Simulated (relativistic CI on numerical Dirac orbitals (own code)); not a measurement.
## Energy levels of Hs55+

Method of calculation: Dirac-Coulomb-Breit CI, orbitals from a KLI potential per configuration, model QED, unscaled Slater integrals (own radial code, finite nucleus).

CI space (outside the closed core [Ar] 3d10 4p6 4d10): 4s²4f⁷, 4s²4f⁶5s, 4s²4f⁵5s², 4s4f⁸, 4f⁹, 4f⁷5s². Levels of other configurations are missing.

The lowest level is 4s²4f⁷ ⁴D°7/2, with 21 % of that term; Hund's rules for 4s²4f⁷ give ⁸S° with J = 7/2, of which the calculation keeps J, while another term leads.

| No. | Configuration | Term | J | E (cm⁻¹) | % | Lifetime (s) | jj configuration (%) |
| --- | --- | --- | --- | --- | --- | --- | --- |
| 1 | 4s²4f⁷ | ⁴D° | 7/2 | 0 | 21 |  | 4f7/2 (94) |
| 2 | 4s²4f⁷ | ⁶P° | 7/2 | 203050 | 25 | 2.50e-06 | 4f5/2^5 4f7/2^2 (87) |
| 3 | 4s²4f⁷ | ⁴H° | 9/2 | 264123 | 23 | 3.44e-06 | 4f5/2^5 4f7/2^2 (98) |
| 4 | 4s²4f⁷ | ⁴F° | 5/2 | 265874 | 21 | 1.77e-06 | 4f5/2^5 4f7/2^2 (96) |
| 5 | 4s²4f⁷ | ⁴K° | 17/2 | 277368 | 28 |  | 4f5/2^5 4f7/2^2 (97) |
| 6 | 4s²4f⁷ | ²H° | 11/2 | 303226 | 21 | 1.27e-03 | 4f5/2^5 4f7/2^2 (96) |
| 7 | 4s²4f⁷ | ²F° | 7/2 | 305180 | 17 | 2.61e-05 | 4f5/2^5 4f7/2^2 (91) |
| 8 | 4s²4f⁷ | ²I° | 13/2 | 310029 | 24 | 3.13e-01 | 4f5/2^5 4f7/2^2 (96) |
| 9 | 4s²4f⁷ | ⁴S° | 3/2 | 324183 | 20 | 2.63e-04 | 4f5/2^5 4f7/2^2 (88) |
| 10 | 4s²4f⁷ | ²G° | 9/2 | 326210 | 18 | 3.52e-05 | 4f5/2^5 4f7/2^2 (96) |
| 11 | 4s²4f⁷ | ⁴I° | 15/2 | 337166 | 21 | 4.93e-04 | 4f5/2^5 4f7/2^2 (93) |
| 12 | 4s²4f⁷ | ⁴H° | 11/2 | 361494 | 20 | 2.95e-04 | 4f5/2^5 4f7/2^2 (93) |
| 13 | 4s²4f⁷ | ⁴D° | 5/2 | 368105 | 20 | 2.45e-05 | 4f5/2^5 4f7/2^2 (90) |
| 14 | 4s²4f⁷ | ⁴H° | 13/2 | 379764 | 20 | 6.96e-04 | 4f5/2^5 4f7/2^2 (94) |
| 15 | 4s²4f⁷ | ⁴G° | 7/2 | 391502 | 20 | 4.78e-05 | 4f5/2^5 4f7/2^2 (91) |
| 16 | 4s²4f⁷ | ⁴D° | 3/2 | 406695 | 30 | 6.05e-05 | 4f5/2^5 4f7/2^2 (85) |
| 17 | 4s²4f⁷ | ⁴D° | 1/2 | 429341 | 59 | 1.77e-03 | 4f5/2^5 4f7/2^2 (86) |
| 18 | 4s²4f⁷ | ²G° | 9/2 | 430552 | 23 | 1.69e-04 | 4f5/2^5 4f7/2^2 (89) |
| 19 | 4s²4f⁷ | ⁸S° | 7/2 | 448319 | 30 | 1.13e-06 | 4f5/2^4 4f7/2^3 (79) |
| 20 | 4s²4f⁷ | ²F° | 5/2 | 495576 | 34 | 1.57e-05 | 4f5/2^5 4f7/2^2 (71) |
| 21 | 4s²4f⁷ | ⁶D° | 9/2 | 497173 | 26 | 1.71e-06 | 4f5/2^4 4f7/2^3 (97) |
| 22 | 4s²4f⁷ | ⁶I° | 17/2 | 507451 | 33 | 2.52e-06 | 4f5/2^4 4f7/2^3 (96) |
| 23 | 4s²4f⁷ | ⁶P° | 5/2 | 518140 | 34 | 1.09e-06 | 4f5/2^4 4f7/2^3 (89) |
| 24 | 4s²4f⁷ | ⁶I° | 11/2 | 520086 | 36 | 2.50e-06 | 4f5/2^4 4f7/2^3 (94) |
| 25 | 4s²4f⁷ | ⁶I° | 15/2 | 530632 | 33 | 3.30e-06 | 4f5/2^4 4f7/2^3 (91) |
| 26 | 4s²4f⁷ | ⁶D° | 7/2 | 531760 | 26 | 1.82e-06 | 4f5/2^4 4f7/2^3 (91) |
| 27 | 4s²4f⁷ | ⁶I° | 13/2 | 534270 | 37 | 3.50e-06 | 4f5/2^4 4f7/2^3 (92) |
| 28 | 4s²4f⁷ | ²O° | 23/2 | 542152 | 44 |  | 4f5/2^4 4f7/2^3 (99) |
| 29 | 4s²4f⁷ | ⁴N° | 19/2 | 544750 | 30 | 6.11e-06 | 4f5/2^4 4f7/2^3 (99) |
| 30 | 4s²4f⁷ | ⁶D° | 3/2 | 548392 | 17 | 1.19e-06 | 4f5/2^4 4f7/2^3 (95) |
| 31 | 4s²4f⁷ | ⁴H° | 13/2 | 561377 | 30 | 2.72e-06 | 4f5/2^4 4f7/2^3 (98) |
| 32 | 4s²4f⁷ | ⁶D° | 1/2 | 562059 | 46 | 1.91e-06 | 4f5/2^4 4f7/2^3 (90) |
| 33 | 4s²4f⁷ | ⁴K° | 11/2 | 565569 | 23 | 1.82e-06 | 4f5/2^4 4f7/2^3 (97) |
| 34 | 4s²4f⁷ | ⁴G° | 9/2 | 566408 | 24 | 2.64e-06 | 4f5/2^4 4f7/2^3 (96) |
| 35 | 4s²4f⁷ | ⁶G° | 7/2 | 567652 | 29 | 1.26e-06 | 4f5/2^4 4f7/2^3 (97) |
| 36 | 4s²4f⁷ | ²N° | 21/2 | 569395 | 28 | 3.14e-03 | 4f5/2^4 4f7/2^3 (98) |
| 37 | 4s²4f⁷ | ⁶P° | 3/2 | 576991 | 32 | 2.46e-06 | 4f5/2^4 4f7/2^3 (79) |
| 38 | 4s²4f⁷ | ⁴L° | 15/2 | 579394 | 28 | 3.48e-06 | 4f5/2^4 4f7/2^3 (96) |
| 39 | 4s²4f⁷ | ⁴H° | 11/2 | 581963 | 33 | 3.83e-06 | 4f5/2^4 4f7/2^3 (98) |
| 40 | 4s²4f⁷ | ²F° | 5/2 | 584127 | 21 | 2.61e-06 | 4f5/2^4 4f7/2^3 (89) |
| 41 | 4s²4f⁷ | ⁶G° | 9/2 | 592774 | 18 | 2.74e-06 | 4f5/2^4 4f7/2^3 (95) |
| 42 | 4s²4f⁷ | ⁶G° | 11/2 | 597248 | 22 | 2.46e-06 | 4f5/2^4 4f7/2^3 (95) |
| 43 | 4s²4f⁷ | ⁴K° | 15/2 | 598917 | 26 | 3.60e-06 | 4f5/2^4 4f7/2^3 (99) |
| 44 | 4s²4f⁷ | ⁴G° | 7/2 | 599335 | 35 | 3.66e-06 | 4f5/2^4 4f7/2^3 (95) |
| 45 | 4s²4f⁷ | ²I° | 13/2 | 602245 | 16 | 4.13e-06 | 4f5/2^4 4f7/2^3 (95) |

Energies count from the lowest computed level; ° marks odd parity; lifetimes are radiative, by E1, M1, E2, M2, E3 decay to levels of this space only; some are left blank where a channel outside the calculation adds to the decay or the decay crosses a small, uncertain gap. Filled j subshells are mostly left out of the jj labels.

The mean weight of the leading LS term, summed over parents, in these 45 levels is 27 %, and that of the leading jj configuration (from the same eigenvectors) 93 %, so jj coupling describes them better and the LS labels are nominal.

At this charge energies of transitions that change n are usually good to better than 1 %, and those within a shell (Δn = 0) to a few per cent.

LS names give the leading component of a level, which can be under half, so a name can repeat, a term be missing and a line seem to break the LS rules.

The run behind this took 1.2 s (wall time) on one thread (processor not recorded).
